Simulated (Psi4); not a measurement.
HLiO (SMILES [Li][OH]), singlet, geometry from GFN2-xTB (such geometries of metal compounds can be far from the true shape).

Input for Psi4:
```
memory 2 GB

molecule mol {
0 1
Li   -0.000000   -0.000000   -1.222438
O     0.000000    0.000000    0.302062
H     0.000000    0.000000    1.250819
}

set {
  basis aug-cc-pvdz
  reference rks
}

energy('b3lyp')
print_variables()
```

Problem. Estimate the nuclear repulsion energy that B3LYP/aug-cc-pVDZ (Psi4) returns for this input.

Solution. 13.4347 Eh

Problem. Predict the dipole moment from B3LYP/aug-cc-pVDZ.

Solution. 4.18 D

Problem. What number of basis functions does B3LYP/aug-cc-pVDZ give?

Solution. 55

Problem. What is the computed total energy (B3LYP/aug-cc-pVDZ)?

Solution. -83.3987 Eh
